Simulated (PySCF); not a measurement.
AlH5OS, neutral, multiplicity 1. Atoms are numbered in the order given.

```xyz
8

Al     0.9460     0.6150     0.0075
H      1.5630     0.5282     1.4845
H      1.7331     0.0740    -1.2733
O     -0.2647     1.8119    -0.3415
H     -0.6081     2.3610     0.3765
S     -0.7377    -1.3679     0.2044
H     -1.1625    -1.1934    -1.0698
H      0.0980    -2.3733    -0.1541
```
Charge 0, spin multiplicity 1.

Geometry optimised at PBE-D3(BJ)/def2-TZVP.

Computed with ωB97X/def2-TZVPD (PySCF).

Mulliken values depend strongly on the basis, most of all with diffuse functions as here. Atomic charges (e):

```
atom  Mulliken    IAO
----  --------  -----
Al1       0.46      …
H2       -0.20  -0.25
H3       -0.18  -0.24
O4       -0.51      …
H5        0.28   0.35
S6       -0.36      …
H7        0.25   0.13
H8        0.25   0.12
```

Task: Fill in the missing entries. (Estimate from the structure and the level; the computed values follow.)

Result: 
- Al1, IAO: 0.77
- O4, IAO: -0.87
- S6, IAO: -0.01
